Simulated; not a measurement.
Values are calculated unless marked as measured or tabulated.
Problem. Level of theory: scalar-relativistic Kohn-Sham, LDA (Slater exchange, VWN5 correlation), spin-unpolarised, spherical densities, finite nucleus; Fermi nuclear charge, rms radius of each element as measured or else 0.836 A^(1/3) + 0.57 fm (a radial shooting solver on a logarithmic mesh with Libxc functionals). Response by self-consistent Sternheimer equations with the Hartree and adiabatic LDA kernel, the relativistic mass of each level held fixed and spin-orbit coupling left out. For heavy and open-shell atoms this level of theory can miss by tens of per cent. Rank Ga3+, Pb3+, Tb, Sb+, Bh2+, No+, F (NIST ground configurations) by static dipole polarisability, largest first.

Solution. Tb 151.1, No+ 41.04, Sb+ 25.20, Bh2+ 19.78, Pb3+ 8.152, F 4.205, Ga3+ 1.491 bohr^3.

Run times: 7 timed runs behind this took 0.11 to 0.95 s of wall time each (median 0.66 s), on one thread (processor not recorded).
